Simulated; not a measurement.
Species: the osmium ion Os2+. Configuration: [Xe] 4f14 5d6 (the NIST ground configuration).

Calculated with a radial shooting solver on a logarithmic mesh with Libxc functionals: Dirac Kohn-Sham, LDA (Slater exchange, Perdew-Wang correlation), spin-unpolarised, spherical densities, point nucleus; open shells are shared between the two j in proportion to 2j + 1.

Energy parts (hartree):
| part | energy |
|---|---|
| total | -17270.8966 |
| kinetic | 19605.8064 |
| electron-nucleus | -43243.3221 |
| Hartree | 6697.0464 |
| exchange-correlation | -330.4273 |

Orbitals (lengths in bohr, moments of r in powers of bohr; <r^-3> diverges for s and p1/2; r(90%) holds 90 % of the orbital's charge):
orbital,occ.,eigenvalue (hartree),r(90%),<1/r>,<r^2>,<r^-3>
1s1/2,2,-2709.403,0.0324,90.45,0.0004338,-
2s1/2,2,-472.0949,0.116,22.09,0.006590,-
2p1/2,2,-452.1128,0.102,22.05,0.004687,-
2p3/2,4,-395.8947,0.113,18.31,0.005883,17900
3s1/2,2,-110.3247,0.285,8.107,0.04296,-
3p1/2,2,-101.3771,0.276,8.023,0.03930,-
3p3/2,4,-89.12051,0.297,7.051,0.04583,4092
3d3/2,4,-74.09861,0.270,6.949,0.03535,711.1
3d5/2,6,-71.44185,0.276,6.723,0.03714,598.9
4s1/2,2,-23.75676,0.621,3.420,0.2109,-
4p1/2,2,-20.00481,0.634,3.310,0.2164,-
4p3/2,4,-17.11678,0.683,2.970,0.2510,964.7
4d3/2,4,-10.95314,0.723,2.761,0.2700,148.3
4d5/2,6,-10.41822,0.740,2.680,0.2827,122.1
5s1/2,2,-4.00074,1.44,1.352,1.137,-
5p1/2,2,-2.83966,1.60,1.224,1.365,-
4f5/2,6,-2.60800,0.902,2.258,0.3765,23.63
4f7/2,8,-2.50474,0.916,2.226,0.3881,22.49
5p3/2,4,-2.38507,1.75,1.101,1.629,149.0
5d3/2,2.4,-0.87895,2.57,0.7823,3.257,12.13
5d5/2,3.6,-0.83662,2.66,0.7545,3.481,9.673

The highest occupied level is 5d5/2 at -22.765 eV. Summed over all electrons, <r^2> = 42.62 bohr^2, which gives a Langevin (diamagnetic) susceptibility term of -33.8 x 10^-6 cm^3/mol.

The calculation behind this took 0.25 s (wall time) on one thread (processor not recorded).
